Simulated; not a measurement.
Reaction (ligand exchange at a B–Br bond): `OB(O)Br` + `[CH3][Al]([CH3])[OH]` → `[CH3][Al]([CH3])[O]B(O)O` + HBr

Program: an electronic-structure code. Geometries: PBE0-D4/def2-TZVP. ΔE: electronic, gas phase. CCSD(T)/CBS is the MP2 limit (def2-TZVPP, def2-QZVPP) plus CCSD(T) − MP2 in def2-TZVPP, frozen cores. Functionals use def2-TZVPP. For Br outer-core shells are correlated without core-valence functions, which leaves a few kJ/mol of doubt a bond. Scalar relativity is left out up to krypton. One conformer a species, not always the lowest.

`OB(O)Br`:

```xyz
6

O    -0.716   -0.884   -0.141
B     0.142    0.130    0.125
O     0.487    1.025   -0.820
Br    0.914    0.338    1.889
H    -0.884   -1.455    0.611
H     0.058    0.846   -1.663
```

`[CH3][Al]([CH3])[OH]`:

```xyz
11

C    -0.354   -1.804   -0.214
Al    0.406   -0.039    0.085
C    -0.622    1.621    0.013
O     2.079    0.005    0.406
H    -0.914   -1.846   -1.153
H    -1.063   -2.067    0.580
H     0.415   -2.579   -0.242
H    -0.603    2.041   -0.999
H    -0.228    2.391    0.683
H    -1.673    1.461    0.267
H     2.556    0.816    0.573
```

`[CH3][Al]([CH3])[O]B(O)O`:

```xyz
15

C    -1.094    1.042    1.525
Al   -0.568   -0.407    0.340
C    -1.581   -2.028   -0.020
O     0.967   -0.318   -0.412
B     1.738    0.616   -1.009
O     3.078    0.422   -1.242
O     1.179    1.803   -1.415
H    -2.169    1.060    1.721
H    -0.590    0.952    2.494
H    -0.802    2.008    1.104
H    -2.456   -2.133    0.627
H    -0.958   -2.918    0.103
H    -1.935   -2.038   -1.056
H     3.366   -0.438   -0.931
H     1.826    2.378   -1.830
```

HBr:

Cartesian coordinates in Å:
```
Br 0.256 0.545 -0.376
H -0.256 -0.545 0.376
```

```csv
level,ΔE (eV)
PBE0,-0.54
HF/def2-QZVPP,-0.77
```

Task: What does CCSD(T)/CBS give? (An estimate is asked.)

Result: the program gave: -0.58 eV. The listed levels differ from it by 0.04, -0.19 eV.

Largest T1 diagnostic among the species: 0.012.

In def2-TZVPP, CCSD(T) changes the Hartree–Fock value by +0.14 eV (the triples alone add +0.03 eV) and MP2 changes it by +0.22 eV. From PBE to PBE0 (25 % exact exchange), in def2-TZVPP and without D4, ΔE moves by −0.06 eV.

CCSD(T)/CBS has its own doubt, a few kJ/mol and more with outer-core shells, so smaller differences from it don't rank the levels.

Wall times of runs on species here (2 to 15 atoms): PBE0-D4/def2-TZVPP single point (4 runs), 0.5 to 6.5 s each on 2 threads, plus one NVIDIA H100 GPU for one of the runs; CCSD(T)/def2-QZVPP single point, 6.5 s on 2 threads; CCSD(T)/def2-TZVPP single point (4 runs), 0.89 s to 3.5 min each on 2 threads, plus one NVIDIA H100 GPU for one of the runs; PBE0-D4/def2-TZVP relaxation (4 runs), 2.5 s to 1.9 min each on 2 threads, plus one NVIDIA H100 GPU for one of the runs. The processor was AMD EPYC 7R13 (where recorded). Some hosts and some GPUs were shared, so the times are rough. The program was a development build.
